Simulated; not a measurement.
The numbers below are computed, except where a source is named.
All-electron atom: Ce4+ in [Xe].

Code: a radial shooting solver on a logarithmic mesh with Libxc functionals. Model: scalar-relativistic Kohn-Sham, PBE, spin-polarised, spherical densities, finite nucleus; Fermi nuclear charge, rms radius 4.8771 fm.

Energy parts (hartree):
total: -8857.3148
kinetic: 9387.4373
electron-nucleus: -21367.7667
Hartree: 3330.7751
exchange-correlation: -207.7605

Orbitals (lengths in bohr, moments of r in powers of bohr; <r^-3> diverges for s and p1/2; r(max) is where P^2 peaks; r(90%) holds 90 % of the orbital's charge):
orbital	occ.	eigenvalue (hartree)	r(max)	<1/r>	<r^-3>	r(90%)
1s	2	-1481.377	0.01574	63.34	-	0.0443
2s	2	-238.5822	0.08907	14.60	-	0.163
2p	6	-213.8528	0.07168	13.83	7971	0.150
3s	2	-52.70744	0.2547	5.299	-	0.409
3p	6	-44.84176	0.2493	5.018	1595	0.414
3d	10	-33.66413	0.2053	4.759	218.5	0.396
4s	2	-11.96417	0.5923	2.219	-	0.911
4p	6	-9.38591	0.6179	2.050	347.3	0.975
4d	10	-5.67016	0.6495	1.795	39.50	1.10
5s	2	-2.89846	1.344	0.9094	-	2.08
5p	6	-2.20735	1.492	0.7980	58.97	2.36

The highest occupied level is 5p at -60.065 eV. The density falls to 0.001 e/bohr^3 at r = 3.30 bohr. Summed over all electrons, <r^2> = 34.73 bohr^2, which gives a Langevin (diamagnetic) susceptibility term of -27.5 x 10^-6 cm^3/mol.

Run time: the run behind this took 0.2 s of wall time on one thread (processor not recorded).
